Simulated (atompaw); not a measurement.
Building the PAW (atompaw) potential for Nb (LDA (PW92), scalar-relativistic).

niobium (Nb), PAW, made with atompaw 4.2.0.5 (LDA (PW92), scalar-relativistic). Core [Kr], reference 4d4 5s0.75 5p0.25. Waves: 5s (bound): rc 2.50 bohr; 5s channel at 0.35 Ry: rc 2.50 bohr; 5p (bound): rc 3.00 bohr; 5p channel at 0.35 Ry: rc 3.00 bohr; 4d (bound): rc 1.95 bohr; 4d channel at 0.1 Ry: rc 3.00 bohr. Local part: bessel scheme, radius 2.50 bohr. Core correction: smooth core density matched at 3.00 bohr. Augmentation charge: sinc compensation charge, radius 2.40 bohr; PAW radius 3.00 bohr; waves and projectors: custom rrkj vanderbiltortho.

All-electron outer shells of the reference configuration (LDA (PW92), scalar-relativistic, ld1.x):

```
shell  level (eV)  outermost node (bohr)  outermost maximum (bohr)
   4s      -58.79                   0.53                      1.02
   4p      -34.94                   0.54                      1.12
   5s       -4.42                   1.40                      3.04
   4d       -3.51                   0.55                      1.51
   5p       -1.41                   1.62                      4.15
```

What the tests gave:

```
Cutoffs needed                                           : 25 Ry and 40 Ry (the cutoffs (Ry, on a coarse ladder) from which the occupation-weighted sum of valence levels, in a spherical-Bessel basis at the reference potential, stays within 10 and 1 mRy of its value at 400 Ry)
Ghost test                                               : ghost state, extra bound levels that the all-electron valence spectrum of the same l lacks: s at -18.9 eV; a true bound ghost makes a file unfit for plane-wave use (spherical-Bessel basis up to 400 Ry, 20 bohr box)
Lowest eigenvalue of the overlap operator                : 0.15 (d channel)
Overlap eigenvalues printed by atompaw (projector basis) : 0.000535, 0.653, 0.973, 1.24e+03, 1.98e+03, 3.11e+03
Share of each valence orbital outside the PAW sphere     : 5s 65 %, 5p 88 %, 4d 19 %
```

Generation and tests took about 4.7 s on one core of a shared server CPU.
